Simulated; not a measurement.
Calculated with an electronic-structure code (gas phase, PBE0-D4/def2-TZVP geometries, no zero-point term in ΔE). CBS: MP2 limit from def2 TZ/QZ plus the TZ coupled-cluster correction, frozen cores. DFT in def2-TZVPP. B3LYP here is the variant with VWN-RPA as its local correlation; programs differ in this. Each species was taken in one conformer, which may not be the lowest.

Consider the formal exchange of groups at the Si–Si bond: `B[Si](O)(F)[SiH3]` + `[SiH3]C1[SiH2]S1` → `[SiH3]C1([SiH3])[SiH2]S1` + `B[SiH](O)F`.

`B[Si](O)(F)[SiH3]`:

Z-matrix (Å, degrees):
```
Si
O 1 1.644
F 1 1.610 2 108.4
B 1 2.003 2 109.2 3 122.7
Si 1 2.365 2 111.1 3 -115.3
H 2 0.959 1 118.0 3 60.3
H 4 1.195 1 121.4 2 -146.2
H 4 1.195 1 120.2 2 40.4
H 5 1.488 1 110.4 2 -67.2
H 5 1.487 1 111.4 2 172.0
H 5 1.491 1 109.1 2 51.8
```

`[SiH3]C1[SiH2]S1`:

Z-matrix (Å, degrees):
```
Si
C 1 1.861
H 1 1.486 2 111.1
H 1 1.490 2 109.7 3 120.3
H 1 1.485 2 108.7 3 -120.1
Si 2 1.842 1 121.4 3 141.9
S 2 1.879 1 113.3 3 64.1
H 2 1.089 1 116.4 3 -67.3
H 6 1.478 2 119.1 1 2.6
H 6 1.478 2 118.9 1 148.6
```

`[SiH3]C1([SiH3])[SiH2]S1`:

Cartesian coordinates in Å:
```
Si -1.757 0.414 -0.159
C -0.006 -0.199 0.026
Si 1.078 0.519 1.361
Si 0.819 -0.896 -1.466
S 0.048 -2.098 0.055
H -2.384 -0.227 -1.344
H -2.547 0.081 1.055
H -1.753 1.892 -0.339
H 1.141 1.999 1.213
H 2.447 -0.049 1.246
H 0.523 0.194 2.701
H 2.287 -0.775 -1.590
H 0.105 -0.855 -2.759
```

`B[SiH](O)F`:

```xyz
8

B     0.402    0.754   -1.082
Si   -0.223    0.050    0.701
O     0.175   -1.529    0.889
F    -1.818    0.241    0.698
H     1.028    1.763   -1.212
H     0.148    0.139   -2.078
H     0.287    0.708    1.924
H     0.000   -2.126    0.159
```

(1) Is it downhill or uphill in electronic energy at CCSD(T)/CBS, and by how much? (An estimate is asked.)

(2) What do these levels give: ωB97X-V, ωB97M-V, B2PLYP, PBE0, B3LYP, HF/def2-TZVPP, CCSD(T)/def2-TZVPP, HF/def2-QZVPP, MP2/def2-QZVPP, HF/CBS(def2), MP2/CBS(def2), CCSD/CBS(def2)? (Estimate.)

Largest T1 diagnostic among the species: 0.013.

Results:

(1) Computed: Downhill: ΔE = -0.30 eV.

(2) The program gave: ωB97X-V -0.22, ωB97M-V -0.29, B2PLYP -0.24, PBE0 -0.10, B3LYP -0.12, HF/def2-TZVPP -0.26, CCSD(T)/def2-TZVPP -0.29, HF/def2-QZVPP -0.26, MP2/def2-QZVPP -0.43, HF/CBS(def2) -0.27, MP2/CBS(def2) -0.43, CCSD/CBS(def2) -0.29 eV.

From PBE to PBE0 (25 % exact exchange), in def2-TZVPP and without D4, ΔE moves by −0.06 eV. In def2-TZVPP, CCSD(T) changes the Hartree–Fock value by −0.04 eV (the triples alone add −0.02 eV) and MP2 changes it by −0.16 eV. The D4 term adds −0.10 eV with B3LYP and −0.05 eV with PBE0; it sums over pairs of atoms, weighted by their polarisabilities, and B3LYP, whose exchange is more repulsive, gets the larger term.

Wall-clock times of runs on species here (8 to 13 atoms): PBE0-D4/def2-TZVPP single point (4 runs), 3 to 6.5 s each on 2 to 4 threads; wB97X-V/def2-TZVPP single point (4 runs), 8 to 15 s each on 2 to 4 threads; wB97M-V/def2-TZVPP single point (4 runs), 11 to 21 s each on 2 to 4 threads; MP2/def2-QZVPP single point (4 runs), 17 to 54 s each on 2 to 4 threads; PBE0-D4/def2-TZVP vibrational analysis (2 runs), 92 s to 3.8 min each on 2 threads; CCSD(T)/def2-TZVPP single point (4 runs), 68 s to 11 min each on 2 to 4 threads. They ran on Arm Neoverse V1 or Arm Neoverse V2. The hosts were shared, and the program was a development build.
